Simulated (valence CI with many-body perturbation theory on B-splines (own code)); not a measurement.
**Energy levels of Fr56+**

Calculated by valence CI with perturbative core correlation (CI+MBPT): three valence electrons over a frozen Dirac-Fock core [Ar] 3d10, radial functions for each j: 11 s, 11 p, 10 d, 8 f, 5 g, 2 h, with the one-electron correlation potential Σ1, the two-electron term Σ2, the three-electron term Σ3, Breit, model QED; selected CI, second order for the rest, scaled by the run's own slope (own B-spline code, finite nucleus).

The last digits are not significant, and no measured levels were compared; by estimate large intervals hold to a few tenths of a per cent, small ones and those within an open d or f shell to about a per cent.

Levels 136 to 171 of 171, with energies above the lowest level, (4s^2 4p1/2) J=1/2. "Leading %" is the weight of the configuration and term that name the level; weights of strongly mixed levels are sums over their largest components and can fall short. In the jj column 3d3/2^4 stands for four electrons in 3d with j = 3/2. Lifetimes count E1, E2, E3, M1 and M2 decay at the calculated energies, and are blank where another channel may lead or the interval is too uncertain; long ones can be off by a factor of two.

```tsv
No.	Configuration	Term	J	E (eV)	Leading %	Lifetime	Leading jj	Second component
136	4p²4f	²F°	5/2	1222.0	38	543 fs	4p1/2 4p3/2 4f7/2 (82 %)	22 % 4p²4f ²D°
137	4p²4d	²D	5/2	1227.0	75	281 fs	4p3/2^2 4d5/2 (99 %)	16 % 4p²4d ⁴D
138	4p²4d	²P	3/2	1237.3	43	210 fs	4p3/2^2 4d5/2 (95 %)	27 % 4p²4d ²D
139	4p4d²	²H°	9/2	1239.6	23	698 fs	4p1/2 4d5/2^2 (73 %)	19 % 4p4d² ⁴G°
140	4p4d²	²F°	5/2	1240.8	35	748 fs	4p1/2 4d5/2^2 (82 %)	20 % 4p4d² ²D°
141	4p4d²	²D°	3/2	1240.9	21	681 fs	4p1/2 4d5/2^2 (81 %)	21 % 4p4d² ²P°
142	4p4d²	⁴D°	7/2	1241.0	21	500 fs	4p1/2 4d5/2^2 (68 %)	18 % 4p4d² ²F°
143	4p²4d	²D	5/2	1241.9	51	196 fs	4p3/2^2 4d5/2 (94 %)	19 % 4p²4d ²F
144	4p4d²	²P°	1/2	1249.8	70	805 fs	4p1/2 4d5/2^2 (96 %)	20 % 4p4d² ⁴D°
145	4s4d4f	⁴H°	7/2	1253.5	86	382 fs	4s 4d3/2 4f5/2 (99 %)	12 % 4s4d4f ²G°
146	4s4d4f	⁴H°	9/2	1260.3	55	327 fs	4s 4d3/2 4f5/2 (90 %)	24 % 4s4d4f ²H°
147	4s4d4f	⁴F°	3/2	1260.5	67	291 fs	4s 4d3/2 4f5/2 (95 %)	25 % 4s4d4f ²D°
148	4s4d4f	⁴F°	5/2	1262.1	42	298 fs	4s 4d3/2 4f5/2 (92 %)	22 % 4s4d4f ²D°
149	4s4d4f	⁴G°	5/2	1270.6	67	252 fs	4s 4d3/2 4f5/2 (95 %)	19 % 4s4d4f ²F°
150	4s4d4f	⁴G°	7/2	1270.6	48	281 fs	4s 4d3/2 4f5/2 (72 %)	21 % 4s4d4f ⁴F°
151	4s4d4f	²G°	9/2	1275.2	28	326 fs	4s 4d3/2 4f7/2 (93 %)	27 % 4s4d4f ⁴F°
152	4s4d4f	²G°	7/2	1275.8	40	337 fs	4s 4d3/2 4f7/2 (74 %)	22 % 4s4d4f ⁴F°
153	4s4d4f	⁴D°	3/2	1277.7	31	276 fs	4s 4d3/2 4f5/2 (92 %)	26 % 4s4d4f ⁴P°
154	4s4d4f	⁴D°	1/2	1279.6	58	255 fs	4s 4d3/2 4f5/2 (92 %)	30 % 4s4d4f ²P°
155	4s4d4f	⁴H°	11/2	1280.2	68	373 fs	4s 4d3/2 4f7/2 (84 %)	18 % 4s4d4f ²H°
156	4s4d4f	⁴P°	5/2	1280.2	31	321 fs	4s 4d3/2 4f7/2 (93 %)	24 % 4s4d4f ⁴D°
157	4s4d4f	²G°	7/2	1282.8	25	281 fs	4s 4d3/2 4f7/2 (89 %)	25 % 4s4d4f ²F°
158	4s4d4f	²H°	9/2	1284.8	62	353 fs	4s 4d3/2 4f7/2 (84 %)	16 % 4s4d4f ⁴H°
159	4s4d4f	²F°	5/2	1288.2	35	274 fs	4s 4d3/2 4f7/2 (90 %)	27 % 4s4d4f ⁴P°
160	4s4d4f	²P°	3/2	1291.3	36	274 fs	4s 4d3/2 4f7/2 (86 %)	34 % 4s4d4f ²D°
161	4s4d4f	⁴G°	9/2	1310.0	54	837 fs	4s 4d5/2 4f5/2 (94 %)	29 % 4s4d4f ²G°
162	4s4d4f	⁴G°	7/2	1311.3	30	746 fs	4s 4d5/2 4f5/2 (94 %)	28 % 4s4d4f ⁴F°
163	4s4d4f	⁴D°	5/2	1312.7	44	739 fs	4s 4d5/2 4f5/2 (94 %)	25 % 4s4d4f ⁴F°
164	4s4d4f	⁴H°	13/2	1315.4	100	1.68 ps	4s 4d5/2 4f7/2 (100 %)	
165	4s4d4f	⁴D°	3/2	1315.9	45	700 fs	4s 4d5/2 4f5/2 (94 %)	22 % 4s4d4f ⁴P°
166	4s4d4f	⁴G°	11/2	1316.7	51	811 fs	4s 4d5/2 4f5/2 (67 %)	28 % 4s4d4f ²H°
167	4s4d4f	⁴P°	1/2	1318.4	83	759 fs	4s 4d5/2 4f5/2 (99 %)	16 % 4s4d4f ⁴D°
168	4s4d4f	²G°	7/2	1318.9	64	724 fs	4s 4d5/2 4f5/2 (75 %)	10 % 4s4d4f ⁴D°
169	4s4d4f	⁴F°	9/2	1319.6	61	1.05 ps	4s 4d5/2 4f7/2 (97 %)	30 % 4s4d4f ²G°
170	4s4d4f	²F°	5/2	1322.5	57	784 fs	4s 4d5/2 4f5/2 (89 %)	25 % 4s4d4f ²D°
171	4s4d4f	²D°	3/2	1323.7	52	770 fs	4s 4d5/2 4f5/2 (74 %)	33 % 4s4d4f ⁴P°
```

Cost: the run behind this took 1.7 min of wall time on one thread of Arm Neoverse V1. The host was shared, so the time is rough.
